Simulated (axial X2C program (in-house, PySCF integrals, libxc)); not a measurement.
# What spin–orbit coupling does to HAt⁻

Calculated with an in-house all-electron X2C program for linear molecules (integrals from PySCF). Spin-free means the one-electron spin-free X2C Hamiltonian; two-component (2c) means X2C with spin–orbit coupling and atomic mean-field two-electron Coulomb and Gaunt terms, so the difference of the two also holds small scalar two-electron terms. Basis: At dyall-av3z [13s15p11d6f], H dyall-av3z [7s3p2d] (cores contracted in-house); Gaussian nuclei, density fitting, unrestricted open shells. Masses: At 209.987 u, H 1.008 u.

Spin-free state: M_S = 1/2, Λ = 0 (beyond evenly filled blocks: σα); fragments At- + H.

```csv
level,Re (Å),ωe (cm⁻¹),De (eV),μ (D)
PBE0,2.305,572.3,0.319,-2.46
MP2,2.396,440.5,0.135,n/a
PBE50,2.368,567.0,0.229,-2.27
```

Correlated methods: 19 electrons correlated (number of frozen shells: At 5 s, 4 p, 2 d, 1 f; H none), 195 virtual spin orbitals or spinors in MP2.

Dipoles are positive if H is the positive end and refer to the centre of mass.

Two-component determinant lowest at the distance of the search:

Ω = 1/2 (⟨Sz⟩ = 0.48, ⟨Lz⟩ = 0.02 at HF); fragments At- + H.

```csv
level,Re (Å),ωe (cm⁻¹),De (eV),μ (D)
PBE0,2.320,576.8,0.386,-2.66
MP2,2.359,498.2,0.180,n/a
PBE50,2.367,589.4,0.289,-2.53
```

(1) From the two tables, how do the constants change at the MP2 level (2c against spin-free)?

The state is a single determinant with fixed occupations, the lowest that a limited PBE0 search found. Dissociation energies refer to the lowest single-determinant-based atoms at the same level and basis. Density functionals use the spin component along the axis (collinear). The highest occupied level of some functionals is positive through self-interaction error; at Hartree–Fock it is bound.

## Answers

(1) At the MP2 level Re drops by 0.037 Å and ωe goes up by 57.7 cm⁻¹; De changes by 0.045 eV.

Cost: 6 timed runs behind this (inputs of 2 atoms) took 8.8 to 15 s of wall time each (median 11 s), on one thread of Arm Neoverse N1. The hosts were shared with other jobs, which can slow a run.
